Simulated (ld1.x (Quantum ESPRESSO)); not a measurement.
## BLYP RRKJ dataset for Ra (Z = 88), scalar-relativistic all-electron reference.

ld1.x (Quantum ESPRESSO) 7.5 input, shortened:

```
&input
   title='Ra', zed=88., rel=1, dft='BLYP', iswitch=3,
   config='[Rn] 6d0 7s2 7p0'
 /
 &inputp
   pseudotype=2, tm=.false., lloc=0,
   nlcc=.false.
 /
3
7P  2  1   0.00   0.00  4.10  4.10  0.0
6D  3  2   0.00   0.00  4.10  4.10  0.0
7S  1  0   2.00   0.00  3.20  3.20  0.0
 &test
   configts(1)='6d0 7s2 7p0'
 /
```

All-electron outer shells of the reference configuration (BLYP, scalar-relativistic, ld1.x):

```json
{"shell": "6s", "level (eV)": "-34.74", "outermost node (bohr)": "0.86", "outermost maximum (bohr)": "1.51"}
{"shell": "6p", "level (eV)": "-16.33", "outermost node (bohr)": "0.98", "outermost maximum (bohr)": "1.84"}
{"shell": "7s", "level (eV)": "-3.14", "outermost node (bohr)": "2.00", "outermost maximum (bohr)": "4.05"}
{"shell": "6d", "level (eV)": "-1.15", "outermost node (bohr)": "1.22", "outermost maximum (bohr)": "3.07"}
{"shell": "7p", "level (eV)": "-0.87", "outermost node (bohr)": "2.57", "outermost maximum (bohr)": "5.89"}
```

**Question.** Is a potential produced?

**Answer.** No. ld1.x (Quantum ESPRESSO) 7.5 stopped with "compute_chi: n is too large": the Bessel-function wave could not be built (negative determinant in compute_phi), and the routine for χ then failed on it.

Timing: the run behind this lasted 0.25 s of wall time on one thread (processor not recorded).
